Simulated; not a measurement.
Al(NCMe)H3 (C2H6AlN), 10 atoms. Hardware: 2 threads of Arm Neoverse V1 on a shared host.

Correlated methods freeze 8 core orbitals.

Question: How many basis functions does each of these runs have, and roughly what does it cost? PBE-D4/def2-SVP, charge 0 singlet, relaxation, 5 steps; r2SCAN-D4/def2-TZVP, charge 0 singlet, energy, from earlier orbitals; PBE0-D4/def2-TZVP, charge 0 singlet, energy, from earlier orbitals; PBE0-D4/def2-SVP, charge 0 singlet, energy, from earlier orbitals; HF/def2-TZVP, charge 0 singlet, energy, from earlier orbitals; CCSD(T)/def2-TZVPP, charge 0 singlet, energy, from earlier orbitals; PBE-D4/def2-TZVP, charge 0 singlet, energy and forces, from earlier orbitals; HF/STO-3G, charge 0 singlet, energy; ωB97M-V/def2-TZVP, charge 0 singlet, energy, from earlier orbitals; PBE0-D4/def2-SVP, charge 0 singlet, energy with a search over starts; CAM-B3LYP-D4/def2-TZVP, charge 0 singlet, energy, from earlier orbitals; MP2/def2-TZVP, charge 0 singlet, energy, from earlier orbitals.

Answer: Other jobs shared the machine, so times can vary by a factor of up to 3. A dash marks memory too small to be measured apart from the calling script's.

```tsv
run	functions	fitting or Cholesky vectors	wall time	peak host memory (GiB)
HF/STO-3G, charge 0 singlet, energy	30	380	0.1 s	–
HF/def2-TZVP, charge 0 singlet, energy, from earlier orbitals	166	1229	1.1 s	–
PBE0-D4/def2-SVP, charge 0 singlet, energy, from earlier orbitals	90	1062	1.1 s	–
MP2/def2-TZVP, charge 0 singlet, energy, from earlier orbitals	166	1114	1.6 s	–
PBE0-D4/def2-SVP, charge 0 singlet, energy with a search over starts	90	1062	1.9 s	–
PBE-D4/def2-TZVP, charge 0 singlet, energy and forces, from earlier orbitals	166	1038	2.4 s	–
PBE0-D4/def2-TZVP, charge 0 singlet, energy, from earlier orbitals	166	1058	2.5 s	–
CAM-B3LYP-D4/def2-TZVP, charge 0 singlet, energy, from earlier orbitals	166	1038	2.9 s	–
r2SCAN-D4/def2-TZVP, charge 0 singlet, energy, from earlier orbitals	166	1038	4 s	–
PBE-D4/def2-SVP, charge 0 singlet, relaxation, 5 steps	90	1029	8 s	–
ωB97M-V/def2-TZVP, charge 0 singlet, energy, from earlier orbitals	166	1038	8.5 s	–
CCSD(T)/def2-TZVPP, charge 0 singlet, energy, from earlier orbitals	219	1278	84 s	3.3
```
